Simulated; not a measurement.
Ds, 110 electrons, occupied as [Rn] 5f14 6d(up 4.5, down 4.5) 7s(up 0.5, down 0.5) (fractional occupations, a model configuration).

All-electron calculation, scalar-relativistic Kohn-Sham, SCAN, spin-polarised, spherical densities, finite nucleus; meta-GGA in the generalised Kohn-Sham scheme; Fermi nuclear charge, rms radius 6.05 fm (estimated from 0.836 A^(1/3) + 0.57 fm). Program: a radial shooting solver on a logarithmic mesh with Libxc functionals.

Energy parts (hartree):
| part | energy |
|---|---|
| total | -44681.0015 |
| kinetic | 58220.4893 |
| electron-nucleus | -118266.5239 |
| Hartree | 16025.3131 |
| exchange-correlation | -660.2800 |

Orbitals (lengths in bohr, moments of r in powers of bohr):
| orbital | occ. | eigenvalue (hartree) | <1/r> |
|---|---|---|---|
| 1s | 2 | -6728.588 | 178.5 |
| 2s | 2 | -1358.979 | 42.20 |
| 2p | 6 | -1034.211 | 30.61 |
| 3s | 2 | -362.8305 | 15.11 |
| 3p | 6 | -275.7499 | 11.97 |
| 3d | 10 | -220.6163 | 10.80 |
| 4s | 2 | -102.6781 | 6.600 |
| 4p | 6 | -74.43906 | 5.431 |
| 4d | 10 | -53.35509 | 4.861 |
| 4f | 14 | -33.52617 | 4.501 |
| 5s | 2 | -25.94767 | 3.104 |
| 5p | 6 | -16.65580 | 2.565 |
| 5d | 10 | -9.03651 | 2.190 |
| 5f | 14 | -2.05966 | 1.732 |
| 6s | 2 | -4.30591 | 1.388 |
| 6p | 6 | -1.93349 | 1.057 |
| 6d | 9 | -0.21717 | 0.6715 |
| 7s | 1 | -0.31015 | 0.4826 |

The highest occupied level is 6d at -5.909 eV. The electron density at the nucleus is 3.361e+07 e/bohr^3 (large components only). The density falls to 0.001 e/bohr^3 at r = 4.41 bohr.

Run time: the run behind this took 0.36 s (wall time) on one thread (processor not recorded).
